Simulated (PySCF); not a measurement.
C₂H₂Cl₂, SMILES C(/Cl)=C\Cl (connectivity only; charge and spin as stated), charge +1, multiplicity 2.

Geometry: r2SCAN-D4/def2-SVP. The multiplicity is an assumed one; other spin states were not compared.

Two levels are set side by side: PBE/def2-TZVPD (PySCF) and CAM-B3LYP/def2-TZVPD (PySCF). Same geometry, gas phase. Differences are taken from unrounded values.

| quantity | CAM-B3LYP |
|---|---|
| α-spin orbital gap (eV) | 8.49 |
| β-spin orbital gap (eV) | 6.64 |
| mean polarisability (bohr³) | 55.4 |

Question: What does PBE give, and how far is it from CAM-B3LYP? (Estimate from the structure and the level; the computed values follow.)

Answer: 
```tsv
quantity	PBE	PBE minus CAM-B3LYP
α-spin orbital gap (eV)	3.98	-4.51
β-spin orbital gap (eV)	1.82	-4.83
mean polarisability (bohr³)	55.1	-0.3
```

Rough cost on one machine, each run with all the roots and properties that it gave: CAM-B3LYP against PBE within a factor of 2.
